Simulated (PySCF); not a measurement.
Level of theory: ωB97X-D3(BJ)/def2-TZVP // PBE0-D3(BJ)/def2-SVP run with PySCF. Gas-phase values, no solvent. One relaxed conformer stands for a flexible species; it need not be the lowest. 

Reference species (SMILES): `c1ccccc2ccc(B)c1-2` (neutral, multiplicity 1).

The LUMO is -0.55 eV. The HOMO–LUMO gap is 7.49 eV. The S1 oscillator strength comes out as 0.008.

Changed species: `Bc1cc2cccccc-2c1`.

**Question.** Give the shifts of the LUMO, HOMO–LUMO gap and S1 oscillator strength.

**Answer.** the LUMO drops by 0.46 eV, to -1.01 eV; the HOMO–LUMO gap falls by 0.70 eV, to 6.79 eV; the S1 oscillator strength rises by 0.011, to 0.019.
